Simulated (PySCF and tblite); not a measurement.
Values are calculated unless marked as measured or tabulated.
System: C₆H₄N₂S, numbered as in [N:1]#[C:2]/[CH:3]=[CH:4]\[c:5]1[cH:6][cH:7][n:8][s:9]1.

Motion: rotation about the C5–C4 bond (torsion C6–C5–C4–C3 from 0° to 179°, rising). GFN2-xTB gives an electronic barrier of 5.4 kcal/mol and a reaction energy of 0.4 kcal/mol.

What does BP86/pcSseg-1 + D3(BJ) give on GFN2-xTB geometries?

A barrier of 5.4 kcal/mol, 0.0 above the tight-binding barrier (from unrounded values), a reaction energy of -0.1 kcal/mol and, with GFN2-xTB thermal terms, ΔG‡(298 K) = 5.6 kcal/mol and k = 1×10⁹ s⁻¹ (2 equivalent paths).

Programs: tblite and PySCF.

The run behind this (13 atoms in its input) took 1.8 min on one thread of Arm Neoverse V1, with a peak memory of 0.7 GiB. The host was shared, so the time is rough.
